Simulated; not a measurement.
Values are calculated unless marked as measured or tabulated.
The bismuth ion Bi+, configuration [Hg] 6p2 (the NIST ground configuration). Code: a radial shooting solver on a logarithmic mesh with Libxc functionals. Model: scalar-relativistic Kohn-Sham, LDA (Slater exchange, Perdew-Wang correlation), spin-unpolarised, spherical densities, finite nucleus; Fermi nuclear charge, rms radius 5.5211 fm.

Local quantities along the radius. ELF = 1/(1 + alpha^2) is the electron localisation function; alpha = (tau - tau_W)/tau_unif compares the Pauli kinetic energy density with that of the uniform gas; -r V(r) is the screened charge that the Kohn-Sham potential presents (atomic units); 4 pi r^2 rho is in e/bohr; r v_xc is r times the local exchange-correlation potential (hartree bohr). tau is taken from the large components.

| r (bohr) | ELF | alpha | -r V(r) | 4 pi r^2 rho | r v_xc |
|---|---|---|---|---|---|
| 0.001036 | 0.999 | 0.02260 | 82.44 | 13.77 | -0.1030 |
| 0.001485 | 0.999 | 0.02585 | 82.19 | 22.68 | -0.1371 |
| 0.002112 | 0.999 | 0.03127 | 81.83 | 35.76 | -0.1795 |
| 0.003027 | 0.998 | 0.04121 | 81.33 | 54.39 | -0.2328 |
| 0.004338 | 0.996 | 0.06062 | 80.61 | 77.40 | -0.2953 |
| 0.006169 | 0.990 | 0.1017 | 79.64 | 99.92 | -0.3617 |
| 0.008842 | 0.959 | 0.2068 | 78.29 | 114.7 | -0.4273 |
| 0.01267 | 0.799 | 0.5010 | 76.46 | 114.0 | -0.4812 |
| 0.01802 | 0.436 | 1.136 | 74.11 | 104.3 | -0.5259 |
| 0.02583 | 0.362 | 1.327 | 70.97 | 110.1 | -0.6045 |
| 0.03702 | 0.647 | 0.7379 | 66.95 | 142.7 | -0.7438 |
| 0.05264 | 0.724 | 0.6174 | 62.06 | 156.7 | -0.8642 |
| 0.07545 | 0.410 | 1.199 | 56.03 | 128.8 | -0.9154 |
| 0.1081 | 0.490 | 1.020 | 49.01 | 135.1 | -1.051 |
| 0.1538 | 0.708 | 0.6428 | 41.37 | 142.1 | -1.205 |
| 0.2204 | 0.314 | 1.479 | 33.15 | 89.33 | -1.171 |
| 0.3159 | 0.607 | 0.8052 | 24.90 | 97.72 | -1.367 |
| 0.4492 | 0.653 | 0.7294 | 17.64 | 77.15 | -1.431 |
| 0.6439 | 0.316 | 1.473 | 11.88 | 33.83 | -1.245 |
| 0.9229 | 0.642 | 0.7473 | 7.576 | 24.26 | -1.274 |
| 1.312 | 0.530 | 0.9421 | 4.686 | 12.56 | -1.176 |
| 1.881 | 0.367 | 1.313 | 2.983 | 4.773 | -0.9953 |
| 2.696 | 0.462 | 1.079 | 2.126 | 1.784 | -0.8456 |
| 3.833 | 0.298 | 1.534 | 1.690 | 0.4530 | -0.6431 |
| 5.494 | 0.037 | 5.133 | 1.380 | 0.04648 | -0.3766 |
| 7.875 | 0.001 | 43.29 | 1.144 | 0.001219 | -0.1440 |

On this mesh the ELF has minima near r = 0.022, 0.090, 0.22, 0.64, 1.9 bohr, which separate the shells, and maxima near 0.044 (0.73), 0.15 (0.71), 0.38 (0.72), 1.1 (0.64), 2.7 (0.46).

Self-consistent cycle (total energy in hartree, residual of the potential): 1: -21501.03653, 1e+01; 2: -21511.06817, 6e+00; 3: -21512.69553, 8e-01; 4: -21512.51332, 4e-01; 5: -21512.53080, 2e-02; 6: -21512.53582, 6e-03; 7: -21512.53586, 2e-04; 8: -21512.53587, 8e-04; 9: -21512.53588, 5e-05; 10: -21512.53588, 3e-05; 11: -21512.53588, 2e-06; 12: -21512.53588, 6e-08; 13: -21512.53588, 2e-08; 14: -21512.53588, 5e-09.

Run time: the run behind this needed 0.21 s (wall time) on one thread (processor not recorded).
